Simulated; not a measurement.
Reactions of `[Cl][Sc]([Cl])[Cl]`.

Calculated with an electronic-structure code (gas phase, PBE0-D4/def2-TZVP geometries, no zero-point term in ΔE). CCSD(T)/CBS is the MP2 limit (def2-TZVPP, def2-QZVPP) plus CCSD(T) − MP2 in def2-TZVPP, frozen cores. Functionals use def2-TZVPP. For Sc outer-core shells are correlated without core-valence functions, which leaves a few kJ/mol of doubt a bond. Scalar relativity is left out up to krypton. One conformer a species, not always the lowest.

```csv
reaction,PBE0-D4 (kcal/mol),ωB97X-V (kcal/mol),r2SCAN-D4 (kcal/mol),HF/CBS(def2) (kcal/mol),CCSD(T)/CBS(def2) (kcal/mol)
`[Cl][Sc]([Cl])[Cl]` + `N[SiH2]CCF` → `[NH2][Sc]([Cl])[Cl]` + `FCC[SiH2]Cl`,10.4,10.2,10.9,14.5,10.7
`[Cl][Sc]([Cl])[Cl]` + `FC1C[SiH2][SiH2]1` → `[F][Sc]([Cl])[Cl]` + `ClC1C[SiH2][SiH2]1`,-10.5,-10.9,-9.9,-5.8,-11.0
`[Cl][Sc]([Cl])[Cl]` + `[OH][Al]([F])[SiH3]` → `[OH][Sc]([Cl])[Cl]` + `[F][Al]([SiH3])[Cl]`,1.5,0.9,2.3,2.9,1.5
`[Cl][Sc]([Cl])[Cl]` + `CO[SiH](Cl)OC` → `C[O][Sc]([Cl])[Cl]` + `CO[SiH](Cl)Cl`,4.9,5.1,5.8,10.5,5.2
`[Cl][Sc]([Cl])[Cl]` + `C=C1N=C1O` → `[OH][Sc]([Cl])[Cl]` + `C=C1N=C1Cl`,15.7,14.2,15.5,19.5,12.9
```

Largest T1 diagnostic: 0.015, for `[F][Sc]([Cl])[Cl]`.

Wall times of runs on species here: CCSD(T)/def2-TZVPP single point (15 runs), 14 s to 4.9 min each. They ran on 2 to 4 threads of various AMD EPYC, Arm Neoverse and Intel Xeon processors (where recorded), plus one NVIDIA H100 GPU for one of the runs. Some shared hosts and GPUs; development build.
